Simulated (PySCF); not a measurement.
Assigning NMR signals

Geometry (Å), atoms numbered from 1 in this order:
```xyz
14

C    -3.9313   -0.9456   -0.1199
C    -2.8459   -0.4265   -0.0818
C    -1.5711    0.1796   -0.0375
P    -1.6215    1.9319   -0.0175
C     0.0332    2.4204    0.0428
P     1.5631    1.6085    0.0825
C     1.2294   -0.0987    0.0415
Si    2.7594   -1.2355    0.0463
P    -0.2606   -0.9874   -0.0180
H    -4.8771   -1.3980   -0.1521
H     0.1425    3.5041    0.0617
H     2.7775   -1.9897   -1.2095
H     3.9507   -0.3955    0.1685
H     2.6509   -2.1680    1.1709
```

A single conformation, equivalent nuclei averaged, non-relativistic Hamiltonian, no solvent model. Shielding tensors at PBE0/pcSseg-1 (GIAO); geometry: GFN2-xTB; PySCF 2.14.0 with density-fitted response routines.

Scale: TMS for ¹³C, ¹H (reference shieldings calculated alike).

**Question.** Assign these signals to the numbered atoms. ¹³C{¹H} NMR (computed): δ 196.4 (C), 187.4 (CH), 185.1 (C), 115.1 (CH), 92.3 (C).

**Answer.** 
| δ (ppm) | atoms | environment | reason |
| --- | --- | --- | --- |
| 196.4 | C7 | substituted aromatic carbon | – |
| 187.4 | C5 | aromatic CH | – |
| 185.1 | C3 | substituted aromatic carbon | – |
| 115.1 | C1 | terminal alkyne carbon | – |
| 92.3 | C2 | alkyne carbon | sp carbons lie upfield of alkene carbons because the cylindrical π system leaves one tensor component strongly shielded |

**Question.** Assign these signals to the numbered atoms. ¹H NMR (500 MHz, computed): δ 11.08 (m, 1H), 5.07 (m, 3H), 4.98 (s, 1H).

**Answer.** 
```tsv
δ (ppm)	atoms	environment	reason
11.08	H11	hydrogen on an aromatic CH	the ring current deshields protons in the ring plane
5.07	H12/H13/H14	hydrogen on a silicon bonded to C	–
4.98	H10	hydrogen on a terminal alkyne carbon	–
```

H12/H13/H14 and H10 lie closer than the usual error of such a calculation, so a measured spectrum could show them in the other order.

Splittings by ³¹P in the carbon and heteronuclear signals aren't shown, as no couplings were computed. Shifts are as computed. Against solution values, carbons near 30 ppm lie about +3 ppm off and those near 130 ppm about +5 ppm. Of 1211 compounds with measured shifts, 218 miss one by over three times the rms of a fit or turn the order of signals round; such compounds aren't used in these exercises. Multiplicities follow the n + 1 count of equivalent neighbours, as no J values were calculated; m marks all less simple cases, F and P coupling included.

Cost: the PBE0/pcSseg-1 NMR shielding run behind this (14 atoms in its input) needed 28 s (wall time) on one thread (processor not recorded).
